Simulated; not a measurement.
Family: mixed sandwiches, spin qubits among them. Isolated molecules, 0 K electronic values unless said otherwise. Each species was relaxed from one start; no search for lower structures was made at this level. Multiplicities of some members were assumed. In the def2 sets, heavy atoms carry core potentials.

The LUMO from two functionals at the same geometries (r2SCAN-D4/def2-SVP), both: PBE-D3(BJ)/def2-TZVP and PBE0-D3(BJ)/def2-TZVP.

```tsv
species	PBE0-D3(BJ)/def2-TZVP (eV)
CpTi(C7H7) (troticene)	-1.45
CpCr(C7H7)	-0.40
CpCo(C4H4)	-0.26
CpSc(cot)	-0.63
CpY(cot)	-0.46
[CpFe(C6H6)]+	-5.26
```

### Question
What does PBE-D3(BJ)/def2-TZVP give for each?

### Answer

- CpTi(C7H7) (troticene): -2.75
- CpCr(C7H7): -1.34
- CpCo(C4H4): -1.46
- CpSc(cot): -1.78
- CpY(cot): -1.37
- [CpFe(C6H6)]+: -6.76
Over these rows, drawn at random from the members with no instability flagged (it was tested for open shells, ions and some series alone), PBE minus PBE0-D3(BJ): mean -1.17 eV, from -1.49 eV to -0.91 eV.
